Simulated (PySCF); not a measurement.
## Bonding in [W(OH)(CO)5]-

Species: [W(OH)(CO)5]-, C5HO6W (charge -1 and singlet state).
Cartesian coordinates in Å at the PBE0-D3(BJ)/def2-SVP level; atoms count from 1:
```xyz
13
C5HO6W angstrom
W      0.0356   -0.0371    0.1472
O      0.0271   -0.0884    2.2798
H     -0.6598    0.5025    2.5993
C      0.0862   -0.0241   -1.8478
O      0.1042   -0.0069   -3.0156
C      2.0981   -0.0380    0.1163
O      3.2452   -0.0401    0.0013
C     -2.0129   -0.0687    0.0044
O     -3.1547   -0.0964   -0.1703
C      0.0391    2.0169    0.0627
O      0.0560    3.1625   -0.0840
C      0.0715   -2.0961    0.0438
O      0.0948   -3.2381   -0.1148
```

Bond orders from the PBE0/pcSseg-1 (def2-TZVP on W) density (PySCF). Geometry: PBE0-D3(BJ)/def2-SVP; no solvent, vibrations or thermal averaging. Atoms past krypton carry effective core potentials; spin–orbit coupling is left out. The pcSseg-1 basis has no diffuse functions, a weakness for an anion.

Problem. Set the Mayer orders of the bonds beside their lengths.

Solution. 
| bond | length (Å) | Mayer order |
| --- | --- | --- |
| W1–O2 | 2.133 | 0.822 |
| W1–C4 | 1.996 | 1.248 |
| W1–C6 | 2.063 | 0.967 |
| W1–C8 | 2.054 | 1.016 |
| W1–C10 | 2.056 | 1.008 |
| W1–C12 | 2.062 | 0.969 |
| O2–H3 | 0.961 | 0.961 |
| C4–O5 | 1.168 | 1.969 |
| C6–O7 | 1.153 | 2.114 |
| C8–O9 | 1.155 | 2.099 |
| C10–O11 | 1.155 | 2.100 |
| C12–O13 | 1.153 | 2.112 |

By pair of heavy elements: C–W: lowest W1–C6 and W1–C12 (0.967, 2.063 Å), highest W1–C4 (1.248, 1.996 Å). C–O: lowest C4–O5 (1.969, 1.168 Å), highest C6–O7 and C12–O13 (2.114, 1.153 Å). Bonds named together lie within 0.004.

Problem. Sum the orders of all bonds at each heavy atom with more than one neighbour.

Solution. W1 6.030, O2 1.783, C4 3.217, C6 3.081, C8 3.115, C10 3.108, C12 3.081. Orders between atoms that aren't bonded are not in these sums.

For a closed shell the Mayer order of atoms A and B is Σ (PS)μν (PS)νμ over the basis functions μ on A and ν on B, with P the density and S the overlap matrix.

Cost: the PBE0/pcSseg-1 W:def2-TZVP NMR shielding run behind this (13 atoms in its input) needed 53 s (wall time) on one thread of Intel Xeon 6975P-C, with a peak memory of 1.3 GiB. The host was shared, so the time is rough.
